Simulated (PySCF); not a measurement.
Screening by computed properties: pick the candidate that meets the target.

Species are written as SMILES; each is one conformer at its optimised geometry, gas phase, non-relativistic unless stated. Electronic properties by PySCF.

The conformers computed, where there is a choice (atom-mapped SMILES and torsion angles):
- `[N:1]#[C:2][Si@@H:3]([NH2:4])[SiH:5][CH2:6][F:7]`: C2–Si3–Si5–C6 52°, Si3–Si5–C6–F7 66°, H–N4–Si3–C2 69°, H–N4–Si3–C2 -73°
- `[H]/[C:1]=[CH:2]\[CH2:3][CH2:4][C:5]#[C:6][C:7]#[CH:8]`: C1–C2–C3–C4 -121°, C2–C3–C4–C5 -64°
- `[CH3:1][CH2:2][CH2:3][N:4][SiH2:5][PH2:6]`: C1–C2–C3–N4 -69°, C2–C3–N4–Si5 151°, C3–N4–Si5–P6 -90°, H–P6–Si5–N4 -51°, H–P6–Si5–N4 42°
- `[CH:1]#[C:2][CH2:3][CH2:4][C:5]#[C:6][C:7]=[CH2:8]`: C2–C3–C4–C5 -179°
- `[CH3:1][SiH2:2][CH2:3][C:4]([F:5])[SiH3:6]`: C1–Si2–C3–C4 67°, Si2–C3–C4–F5 78°

Task: Wanted: smallest rotational constant between 1 GHz and 1.1 GHz (GFN2-xTB) and isotropic g value above 2.0023 (unrestricted B3LYP/pcH-1, mean-field spin–orbit), at GFN2-xTB geometries. Which candidate meets both?
A. `[H]/[C]=C\CCC#CC#C` [radical]
B. `N#C[Si@@H](N)[SiH]CF` [radical]
C. `C=[C]c1ccccc1` [radical]
D. `C[SiH2]C[C](F)[SiH3]` [radical]
E. `C#CCCC#C[C]=C` [radical]
F. `CCC[N][SiH2]P` [radical]

Result: D. Computed values:
| species | smallest rotational constant | isotropic g value |
| --- | --- | --- |
| C#CCCC#C[C]=C [radical] | 0.601 GHz | 2.00204 |
| [H]/[C]=C\CCC#CC#C [radical] | 0.759 GHz | 2.00220 |
| N#C[Si@@H](N)[SiH]CF [radical] | 0.856 GHz | 2.00334 |
| CCC[N][SiH2]P [radical] | 0.964 GHz | 2.00483 |
| C[SiH2]C[C](F)[SiH3] [radical] | 1.076 GHz | 2.00390 |
| C=[C]c1ccccc1 [radical] | 1.182 GHz | 2.00235 |

Run times: 6 timed runs behind this (inputs of 13 to 17 atoms) needed 61 s to 2.2 min of wall time each (median 77 s), on one thread of various Arm Neoverse and Intel Xeon processors. The hosts were shared, so the times are rough.
